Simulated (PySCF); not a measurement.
One entry of a table of gas-phase calculations, keyed by method. Lists by class give the value and the number of equivalent atoms.

```json
{
 "formula": "C5H9NSi",
 "smiles": "C#C[C@H]1CN[SiH2]C1",
 "charge": 0,
 "multiplicity": 1,
 "geometry_level": "PBE0-D3(BJ)/def2-SVP",
 "atoms_angstrom": [
  ["C", 3.172, -0.346, 0.442],
  ["C", 2.024, -0.255, 0.067],
  ["C", 0.638, -0.135, -0.368],
  ["C", -0.27, -1.229, 0.227],
  ["N", -1.63, -0.831, -0.07],
  ["Si", -1.847, 0.889, -0.178],
  ["C", 0.007, 1.237, -0.037],
  ["H", 4.192, -0.421, 0.769],
  ["H", 0.612, -0.263, -1.465],
  ["H", -0.061, -1.316, 1.313],
  ["H", -0.023, -2.204, -0.227],
  ["H", -2.349, -1.519, 0.11],
  ["H", -2.483, 1.33, -1.461],
  ["H", -2.64, 1.514, 0.932],
  ["H", 0.244, 1.514, 1.004],
  ["H", 0.397, 2.033, -0.686]
 ],
 "electronic_structure_code": "PySCF",
 "results": {
  "PBE0-D3(BJ)/def2-SVP geometry optimisation, gas phase": {
   "point_group": "C1",
   "rotational_constants_GHz": [5.389, 1.376, 1.154]
  },
  "wB97X-D/def2-SVPD ground state, ΔSCF and vertical TDDFT (core frozen in the response)": {
   "dipole_D": 0.72,
   "homo_eV": -8.66,
   "lumo_eV": 2.1,
   "S1_eV": 6.13,
   "strongest_line_of_10_singlets_eV": 7.73,
   "T1_tda_eV": 5.44,
   "polarisability_au": 89.7,
   "vertical_ip_eV": 8.84,
   "r2_bohr2_about_centre_of_nuclear_charge": 1029.5,
   "singlets_eV_and_f": [
    [6.13, 0.006],
    [6.54, 0.004],
    [6.56, 0.001],
    [6.8, 0.004],
    [6.81, 0.003],
    [7.36, 0.0],
    [7.65, 0.052],
    [7.68, 0.009],
    [7.73, 0.06],
    [7.8, 0.021]
   ],
   "triplets_tda_eV": [5.44, 5.88, 6.01, 6.02]
  },
  "KT3/pcSseg-1 ground state and GIAO shieldings, non-relativistic": {
   "shift_vs_computed_TMS_C_by_class_ppm": [
    [79.0, 1],
    [63.9, 1],
    [55.2, 1],
    [33.6, 1],
    [17.9, 1]
   ],
   "shift_vs_computed_TMS_H_by_class_ppm": [
    [4.88, 1],
    [4.82, 1],
    [3.33, 1],
    [2.92, 1],
    [2.73, 1],
    [1.99, 1],
    [1.34, 1],
    [1.04, 1],
    [-0.04, 1]
   ],
   "shielding_other_nuclei_by_class_ppm": [
    ["N", 235.2, 1],
    ["Si", 391.1, 1]
   ]
  }
 }
}
```

The rotational constants make it an asymmetric top with κ = (2B − A − C)/(A − C) = -0.90, nearer the prolate limit (−1). S1 lies 4.63 eV below the HOMO–LUMO gap. No computed singlet falls in the visible range (750 to 380 nm, 1.65 to 3.26 eV); S1 lies 2.87 eV above its blue end.

One conformer stands for the species.

Wall time of the runs with 16 atoms in the input: KT3/pcSseg-1 NMR shielding, 50 s; PBE0-D3(BJ)/def2-SVP geometry optimisation, 2.4 min; TDDFT wB97X-D/def2-SVPD, 7.8 min. They ran on one thread of Arm Neoverse N1. The times give a sense of scale, and aren't a controlled comparison. The hosts were shared with other jobs.
